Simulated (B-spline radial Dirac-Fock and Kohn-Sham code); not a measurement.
Level of theory: Dirac-Fock ΔSCF + Breit + QED; a radial atomic solver. Free atoms and ions in their tabulated ground configurations, energies from the vacuum level.

Question: Order these levels by binding energy, lowest first.
A. Rf³⁺ 3s
B. Dy³⁺ 2p1/2
C. Tb³⁺ 2p3/2
D. Co 1s
E. Ir 2p1/2
F. Es 3p1/2

Answer: F (6571.0 eV), C (7552.7 eV), D (7722.5 eV), A (8227.7 eV), B (8619.4 eV), E (12835.7 eV).

Values without a named source are computed, but for edge energies of neutral atoms, which are taken from tables.
